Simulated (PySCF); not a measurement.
Isomers of C7H12F2O.

All values: PBE0/pcSseg-1 (PySCF) at GFN2-xTB geometries, gas phase, one conformer each.

Question: Rank by the highest IAO charge on any atom, highest value first.
A. `[F:1][CH:2]([F:3])[C@@H:4]1[CH2:5][CH2:6][CH2:7][CH2:8][CH2:9][O:10]1` with F1–C2–C4–C5 50°, C2–C4–C5–C6 -168°, C4–C5–C6–C7 86°, C5–C6–C7–C8 -71°, C6–C7–C8–C9 56°
B. `[F:1][CH:2]([F:3])[O:4][CH:5]1[CH2:6][CH2:7][CH2:8][CH2:9][CH2:10]1` with F1–C2–O4–C5 -58°, C2–O4–C5–C6 100°, O4–C5–C6–C7 176°, C5–C6–C7–C8 -57°, C6–C7–C8–C9 58°, C7–C8–C9–C10 -58°
C. `[F:1][CH:2]([F:3])[C@@H:4]1[CH2:5][CH2:6][CH2:7][O:8][CH2:9][CH2:10]1` with F1–C2–C4–C5 -61°, C2–C4–C5–C6 165°, C4–C5–C6–C7 86°, C5–C6–C7–O8 -35°, C6–C7–O8–C9 -48°
D. `[CH3:1][CH2:2][O:3][C@@:4]1([F:5])[CH2:6][CH2:7][C@@H:8]([F:9])[CH2:10]1` with C1–C2–O3–C4 -179°, C2–O3–C4–F5 58°, O3–C4–C6–C7 159°, C4–C6–C7–C8 -38°, C6–C7–C8–F9 -88°, C7–C8–C10–C4 -10°
E. `[CH3:1][O:2][CH2:3][C@@H:4]([CH3:5])[C@H:6]1[C@H:7]([F:8])[C@@H:9]1[F:10]` with C1–O2–C3–C4 175°, O2–C3–C4–C5 167°, C3–C4–C6–C7 73°
F. `[CH3:1][CH2:2][C@H:3]([F:4])[C:5]([CH3:6])([CH3:7])[C:8](=[O:9])[F:10]` with C1–C2–C3–F4 -69°, C2–C3–C5–C6 177°, C3–C5–C8–O9 -12°

Answer: F (+0.612 e), B (+0.592 e), D (+0.476 e), C (+0.450 e), A (+0.428 e), E (+0.162 e).

Question: Rank by the lowest Hirshfeld charge on any atom, highest value first.
A. `[F:1][CH:2]([F:3])[C@@H:4]1[CH2:5][CH2:6][CH2:7][CH2:8][CH2:9][O:10]1` with F1–C2–C4–C5 50°, C2–C4–C5–C6 -168°, C4–C5–C6–C7 86°, C5–C6–C7–C8 -71°, C6–C7–C8–C9 56°
B. `[CH3:1][CH2:2][O:3][C@@:4]1([F:5])[CH2:6][CH2:7][C@@H:8]([F:9])[CH2:10]1` with C1–C2–O3–C4 -179°, C2–O3–C4–F5 58°, O3–C4–C6–C7 159°, C4–C6–C7–C8 -38°, C6–C7–C8–F9 -88°, C7–C8–C10–C4 -10°
C. `[CH3:1][CH2:2][C@H:3]([F:4])[C:5]([CH3:6])([CH3:7])[C:8](=[O:9])[F:10]` with C1–C2–C3–F4 -69°, C2–C3–C5–C6 177°, C3–C5–C8–O9 -12°

Answer: B (-0.131 e), A (-0.141 e), C (-0.212 e).

Question: Rank by dipole moment, lowest first.
A. `[F:1][CH:2]([F:3])[O:4][CH:5]1[CH2:6][CH2:7][CH2:8][CH2:9][CH2:10]1` with F1–C2–O4–C5 -58°, C2–O4–C5–C6 100°, O4–C5–C6–C7 176°, C5–C6–C7–C8 -57°, C6–C7–C8–C9 58°, C7–C8–C9–C10 -58°
B. `[CH3:1][C:2]([CH3:3])([CH3:4])[C@H:5]([F:6])[CH2:7][C:8](=[O:9])[F:10]` with C2–C5–C7–C8 -160°, C5–C7–C8–O9 19°
C. `[CH3:1][O:2][CH2:3][C@@H:4]([CH3:5])[C@H:6]1[C@H:7]([F:8])[C@@H:9]1[F:10]` with C1–O2–C3–C4 175°, O2–C3–C4–C5 167°, C3–C4–C6–C7 73°
D. `[CH3:1][CH2:2][C@H:3]([F:4])[C:5]([CH3:6])([CH3:7])[C:8](=[O:9])[F:10]` with C1–C2–C3–F4 -69°, C2–C3–C5–C6 177°, C3–C5–C8–O9 -12°
E. `[CH3:1][CH2:2][O:3][C@@:4]1([F:5])[CH2:6][CH2:7][C@@H:8]([F:9])[CH2:10]1` with C1–C2–O3–C4 -179°, C2–O3–C4–F5 58°, O3–C4–C6–C7 159°, C4–C6–C7–C8 -38°, C6–C7–C8–F9 -88°, C7–C8–C10–C4 -10°

Answer: E (1.09 D), D (1.56 D), A (1.75 D), C (3.62 D), B (3.77 D).

All values together:

| SMILES | μ (D) | HOMO (eV) | LUMO (eV) | lowest IAO charge (e) | highest IAO charge (e) | lowest Hirshfeld charge (e) | highest Hirshfeld charge (e) |
| --- | --- | --- | --- | --- | --- | --- | --- |
| FC(F)[C@@H]1CCCCCO1 | 1.67 | -7.54 | 1.40 | -0.408 (O) | +0.428 (C) | -0.141 (O) | +0.141 (C) |
| CC(C)(C)[C@H](F)CC(=O)F | 3.77 | -9.17 | -0.48 | -0.423 (C) | +0.623 (C) | -0.213 (O) | +0.246 (C) |
| CCO[C@@]1(F)CC[C@@H](F)C1 | 1.09 | -8.00 | 1.44 | -0.422 (C) | +0.476 (C) | -0.131 (O) | +0.170 (C) |
| COC[C@@H](C)[C@H]1[C@H](F)[C@@H]1F | 3.62 | -7.46 | 1.29 | -0.420 (C) | +0.162 (H) | -0.131 (O) | +0.053 (H) |
| FC(F)OC1CCCCC1 | 1.75 | -8.36 | 1.33 | -0.371 (O) | +0.592 (C) | -0.127 (O) | +0.202 (C) |
| FC(F)[C@@H]1CCCOCC1 | 1.67 | -7.38 | 1.28 | -0.405 (O) | +0.450 (C) | -0.145 (O) | +0.149 (C) |
| CC[C@H](F)C(C)(C)C(=O)F | 1.56 | -8.91 | -0.54 | -0.420 (C) | +0.612 (C) | -0.212 (O) | +0.248 (C) |

Conformers: `[F:1][CH:2]([F:3])[C@@H:4]1[CH2:5][CH2:6][CH2:7][CH2:8][CH2:9][O:10]1` with F1–C2–C4–C5 50°, C2–C4–C5–C6 -168°, C4–C5–C6–C7 86°, C5–C6–C7–C8 -71°, C6–C7–C8–C9 56°; `[CH3:1][C:2]([CH3:3])([CH3:4])[C@H:5]([F:6])[CH2:7][C:8](=[O:9])[F:10]` with C2–C5–C7–C8 -160°, C5–C7–C8–O9 19°; `[CH3:1][CH2:2][O:3][C@@:4]1([F:5])[CH2:6][CH2:7][C@@H:8]([F:9])[CH2:10]1` with C1–C2–O3–C4 -179°, C2–O3–C4–F5 58°, O3–C4–C6–C7 159°, C4–C6–C7–C8 -38°, C6–C7–C8–F9 -88°, C7–C8–C10–C4 -10°; `[CH3:1][O:2][CH2:3][C@@H:4]([CH3:5])[C@H:6]1[C@H:7]([F:8])[C@@H:9]1[F:10]` with C1–O2–C3–C4 175°, O2–C3–C4–C5 167°, C3–C4–C6–C7 73°; `[F:1][CH:2]([F:3])[O:4][CH:5]1[CH2:6][CH2:7][CH2:8][CH2:9][CH2:10]1` with F1–C2–O4–C5 -58°, C2–O4–C5–C6 100°, O4–C5–C6–C7 176°, C5–C6–C7–C8 -57°, C6–C7–C8–C9 58°, C7–C8–C9–C10 -58°; `[F:1][CH:2]([F:3])[C@@H:4]1[CH2:5][CH2:6][CH2:7][O:8][CH2:9][CH2:10]1` with F1–C2–C4–C5 -61°, C2–C4–C5–C6 165°, C4–C5–C6–C7 86°, C5–C6–C7–O8 -35°, C6–C7–O8–C9 -48°; `[CH3:1][CH2:2][C@H:3]([F:4])[C:5]([CH3:6])([CH3:7])[C:8](=[O:9])[F:10]` with C1–C2–C3–F4 -69°, C2–C3–C5–C6 177°, C3–C5–C8–O9 -12°.

Time and hardware: 7 timed runs behind this (PBE0/pcSseg-1 NMR shielding; inputs of 22 atoms) needed 47 s to 1.7 min of wall time each (median 57 s), on one thread of various Arm Neoverse and Intel Xeon processors (where recorded). Some hosts were shared with other jobs, which can slow a run.
